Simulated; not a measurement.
Species: the mendelevium ion Md21+. Configuration: [Xe] 4f14 5d10 6s1 5f1 (not the ground configuration).

Method: scalar-relativistic Kohn-Sham, XLYP, spin-polarised, spherical densities, finite nucleus; open shells are filled with parallel spins first (spin-orbit coupling, left out, can overturn this in heavy ions); Fermi nuclear charge, rms radius 5.89 fm (estimated from 0.836 A^(1/3) + 0.57 fm); computed with a radial shooting solver on a logarithmic mesh with Libxc functionals.

Energy parts (eV):
total: -965059.57
kinetic: 1186715.45
electron-nucleus: -2450769.15
Hartree: 313792.89
exchange-correlation: -14798.76

Orbitals (lengths in bohr, moments of r in powers of bohr; r(max) is where P^2 peaks; r(90%) holds 90 % of the orbital's charge):
| orbital | occ. | eigenvalue (eV) | <1/r> | r(90%) | r(max) |
|---|---|---|---|---|---|
| 1s up | 1 | -146720.1 | 146.7 | 0.0221 | 0.006776 |
| 1s down | 1 | -146719.9 | 146.7 | 0.0221 | 0.006776 |
| 2s up | 1 | -28865.81 | 34.66 | 0.0777 | 0.04154 |
| 2s down | 1 | -28865.71 | 34.66 | 0.0777 | 0.04154 |
| 2p up | 3 | -23192.51 | 27.27 | 0.0779 | 0.03659 |
| 2p down | 3 | -23192.41 | 27.27 | 0.0779 | 0.03659 |
| 3s up | 1 | -7863.450 | 12.64 | 0.188 | 0.1184 |
| 3s down | 1 | -7863.076 | 12.64 | 0.188 | 0.1184 |
| 3p up | 3 | -6321.026 | 10.60 | 0.201 | 0.1237 |
| 3p down | 3 | -6320.633 | 10.60 | 0.201 | 0.1237 |
| 3d up | 5 | -5171.148 | 9.714 | 0.190 | 0.1016 |
| 3d down | 5 | -5170.818 | 9.715 | 0.190 | 0.1016 |
| 4s up | 1 | -2459.088 | 5.555 | 0.392 | 0.2623 |
| 4s down | 1 | -2458.780 | 5.555 | 0.392 | 0.2624 |
| 4p up | 3 | -1955.836 | 4.754 | 0.432 | 0.2850 |
| 4p down | 3 | -1955.539 | 4.754 | 0.432 | 0.2850 |
| 4d up | 5 | -1517.056 | 4.290 | 0.455 | 0.2872 |
| 4d down | 5 | -1516.721 | 4.290 | 0.455 | 0.2872 |
| 4f up | 7 | -1077.958 | 3.957 | 0.455 | 0.2446 |
| 4f down | 7 | -1077.525 | 3.957 | 0.455 | 0.2447 |
| 5s up | 1 | -922.2573 | 2.627 | 0.766 | 0.5288 |
| 5s down | 1 | -921.0684 | 2.629 | 0.765 | 0.5286 |
| 5p up | 3 | -753.8415 | 2.261 | 0.860 | 0.5892 |
| 5p down | 3 | -752.3513 | 2.264 | 0.858 | 0.5888 |
| 5d up | 5 | -593.5976 | 1.976 | 0.964 | 0.6448 |
| 5d down | 5 | -591.7725 | 1.980 | 0.962 | 0.6440 |
| 6s up | 1 | -456.9700 | 1.390 | 1.37 | 0.9923 |
| 6s down | 0 | -454.4741 | 1.385 | 1.38 | 0.9926 |
| 5f up | 1 | -436.3298 | 1.676 | 1.11 | 0.7102 |
| 5f down | 0 | -434.1891 | 1.679 | 1.11 | 0.7083 |

The highest occupied level is 5f up at -436.33 eV. The configuration is held as typed, so some empty levels lie below it. Spin moment in Bohr magnetons: 2.

Cost: the run behind this took 0.3 s on one thread (processor not recorded).
